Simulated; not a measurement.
Candidate structures and what became of them. F2H4OSi2, drawn as F[SiH2]O[SiH2]F. Multiplicity 1 throughout.

Start A:

```xyz
9

F      2.8739    -0.5774     0.1516
Si     1.3240     0.0767     0.2638
O      0.2108    -0.9697    -0.5283
Si    -1.3370    -0.2333    -0.3684
F     -1.2034     1.2148     0.4878
H      0.9710     0.2142     1.6862
H      1.3225     1.4010    -0.3788
H     -1.9399     0.0160    -1.6885
H     -2.2219    -1.1423     0.3747
```
Charge 0, spin multiplicity 1.

Level of theory: PBE0/def2-TZVP, restricted.

```tsv
	start	first stationary point	final structure	point group; torsions F1-Si2-O3-Si4, Si2-O3-Si4-F5 (°)	ΔE (kcal/mol)
A	torsions set: F1-Si2-O3-Si4 = 180 deg, Si2-O3-Si4-F5 = 0 deg	very flat minimum	same bonds	C2; 99, 99	0.1
B	torsions set: F1-Si2-O3-Si4 = 120 deg, Si2-O3-Si4-F5 = 120 deg	very flat minimum	same bonds	C2; 101, 101	0.1
C	torsions set: F1-Si2-O3-Si4 = 180 deg, Si2-O3-Si4-F5 = 180 deg	saddle of order 1 or more (C2v; mode on H/O; against the end: sorted bond angles differing by up to 13°)	same bonds	Cs; 80, -77	0.3
D	torsions set: F1-Si2-O3-Si4 = 0 deg, Si2-O3-Si4-F5 = -120 deg	minimum	same bonds	near C2; -49, -49	0.0
E	torsions set: F1-Si2-O3-Si4 = 120 deg, Si2-O3-Si4-F5 = 180 deg	minimum	same bonds	near C2; -49, -49	0.0
F	force-field geometry of the drawing	very flat minimum	same bonds	C2; -99, -99	0.1
```

A symmetric start tends to keep its symmetry and may stop on a saddle point; such points were followed down their imaginary modes. ΔE is the electronic energy of the final structure above the lowest one found. Bonds are judged by distance (1.2 times the sum of covalent radii, 1.32 for bridging hydrogen, 1.5 where pieces are held stiffly; atoms across a flat four-ring of two O, N, S or halogen bridges, and doubly bridged s-block atoms, are not joined). These are local relaxations, not a global search.
